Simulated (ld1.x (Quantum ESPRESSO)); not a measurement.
Building the TM potential for hafnium (LDA (PZ), scalar-relativistic).

hafnium, norm-conserving Troullier–Martins (Kleinman–Bylander form), made with ld1.x (Quantum ESPRESSO) 7.5 (LDA (PZ), scalar-relativistic). Core [Kr] 4d10 4f14, reference 5s2 5p6 5d2 6s1.5 6p0 (charge +0.5). Waves: 5s (bound): rc 1.05 bohr; 5d (bound): rc 2.50 bohr; 5p (bound): rc 1.80 bohr. Local part: the p channel. Core correction: Bessel-smoothed model core inside 0.80 bohr.

Occupied shells without a wave of their own: 6s. They enter only through the test configuration that unscreens the potential, and ld1.x also counts them in the model core charge.

**Question.** Is a potential produced?

**Answer.** No. ld1.x (Quantum ESPRESSO) 7.5 stopped with "run_pseudo: Errors in PS-KS equation": the pseudo-atom solver did not find the valence states with the expected number of nodes, which is the usual sign of a ghost state. Before that it printed "Warning: n=2, l=0 expected 1 nodes, found 2".

Time and hardware: the run behind this lasted 0.79 s of wall time on one thread (processor not recorded).
